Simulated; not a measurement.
Ru I, 44 electrons, occupied as [Kr] 4d6.5 5s1 5d0.5 (fractional occupations, a model configuration). All-electron calculation, scalar-relativistic Kohn-Sham, PBEsol, spin-unpolarised, spherical densities, finite nucleus; Fermi nuclear charge, rms radius 4.4809 fm. Program: a radial shooting solver on a logarithmic mesh with Libxc functionals.

Unscreened Slater integrals over Kohn-Sham orbitals (eV).

| integral | value |
|---|---|
| F0(5d,5d) | 1.5969 |
| F2(5d,5d) | 0.87572 |
| F4(5d,5d) | 0.58296 |
| F0(5d,5s) | 2.0252 |
| G2(5d,5s) | 0.035493 |
| F0(5d,4d) | 2.0361 |
| F2(5d,4d) | 0.070996 |
| F4(5d,4d) | 0.014960 |
| G0(5d,4d) | 0.010806 |
| G2(5d,4d) | 0.010711 |
| G4(5d,4d) | 0.0079072 |
| F0(5d,4p) | 2.0405 |
| F2(5d,4p) | 0.040482 |
| G1(5d,4p) | 0.016165 |
| G3(5d,4p) | 0.010352 |
| F0(5s,5s) | 7.8897 |
| F0(5s,4d) | 9.5712 |
| G2(5s,4d) | 1.8972 |
| F0(5s,4p) | 10.031 |
| G1(5s,4p) | 0.60301 |
| F0(4d,4d) | 15.286 |
| F2(4d,4d) | 7.4467 |
| F4(4d,4d) | 4.8045 |
| F0(4d,4p) | 17.777 |
| F2(4d,4p) | 8.4564 |
| G1(4d,4p) | 10.467 |
| G3(4d,4p) | 6.3445 |
| F0(4p,4p) | 21.778 |
| F2(4p,4p) | 11.407 |

Derived for the open shells (J is the average intra-shell exchange parameter used in DFT+U). 4d: Racah B = F2/49 - 5 F4/441 = 0.09750 eV, C = 35 F4/441 = 0.3813 eV, C/B = 3.91, F4/F2 = 0.645, J = (F2 + F4)/14 = 0.8751 eV. 5d: Racah B = F2/49 - 5 F4/441 = 0.01126 eV, C = 35 F4/441 = 0.04627 eV, C/B = 4.11, F4/F2 = 0.666, J = (F2 + F4)/14 = 0.1042 eV.

Run time: the calculation behind this took 0.2 s of wall time on one thread of Arm Neoverse N1. The host was shared with other jobs, which can slow a run.
